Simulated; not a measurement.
`[CH3][SnH]([CH3])[Cl]` + silanol → `[CH3][SnH]([Cl])[O][SiH3]` + CH₄ at 700 K and 1 bar (ligand exchange at the Sn–C bond).

Calculated with an electronic-structure code (gas phase, PBE0-D4/def2-TZVP geometries, no zero-point term in ΔE). CCSD(T)/CBS is the MP2 limit (def2-TZVPP, def2-QZVPP) plus CCSD(T) − MP2 in def2-TZVPP, frozen cores. This one scheme is used for every species. def2 core potentials past Kr. For Sn outer-core shells are correlated without core-valence functions, which leaves a few kJ/mol of doubt a bond. One conformer a species, not always the lowest.

| species | CCSD(T)/CBS energy (Eh) | H − E (kJ/mol) | S (J/(mol·K)) |
| --- | --- | --- | --- |
| `[CH3][SnH]([CH3])[Cl]` | -754.17727 | 292.7 | 499.2 |
| `O[SiH3]` | -366.69042 | 144.6 | 321.7 |
| `[CH3][SnH]([Cl])[O][SiH3]` | -1080.43028 | 291.4 | 581.7 |
| CH₄ | -40.46206 | 145.9 | 224.0 |

H − E and S are ideal-gas, rigid-rotor, harmonic terms from PBE0-D4/def2-TZVP, for one conformer and one mirror image of each species. 1 Eh = 2625.50 kJ/mol, R = 8.31446 J/(mol·K).

**Question.** By hand: ΔE, ΔH, ΔS and ΔG.

**Answer.** ΔE = (-1080.43028) + (-40.46206) − (-754.17727) − (-366.69042) = -0.02465 Eh = -64.7 kJ/mol. Δ(H − E) = 291.4 + 145.9 − 292.7 − 144.6 = 0.0, so ΔH = -64.7 kJ/mol. ΔS = 581.7 + 224.0 − 499.2 − 321.7 = -15.2 J/(mol·K). ΔG = -64.7 − 700 × (-15.2)/1000 = -54.1 kJ/mol.

**Question.** By hand: the equilibrium constant, and the temperature at which ΔG would vanish if ΔH and ΔS stayed fixed.

**Answer.** log₁₀ K = −ΔG/(RT ln 10) = 4.0. ΔG = 0 at ΔH/ΔS = 4257 K, far beyond where these terms or the molecules hold.

ΔH outweighs TΔS. A doubt of 5 kJ/mol in ΔE shifts log₁₀ K by 0.4 here. Other conformers and mirror images would add mixing entropy, several J/(mol·K) or more a flexible species. Modes under 60 cm⁻¹, often nearly free rotors, make the harmonic entropy too high. These are equilibria of isolated gas molecules and say nothing of rates. Largest T1 diagnostic: 0.012 (customary marks: 0.02 for closed shells, 0.045 for open ones).

Wall-clock times of runs on species here (5 to 12 atoms): PBE0-D4/def2-TZVPP single point (4 runs), 0.25 to 4.3 s each on 2 to 4 threads, plus one NVIDIA H100 GPU for one of the runs; PBE0-D4/def2-TZVP vibrational analysis (4 runs), 1.7 s to 2.4 min each on 2 to 4 threads, plus one NVIDIA H100 GPU for one of the runs. They ran on AMD EPYC 7B13 or AMD EPYC 7R13 (where recorded). Some hosts and some GPUs were shared, and the program was a development build.
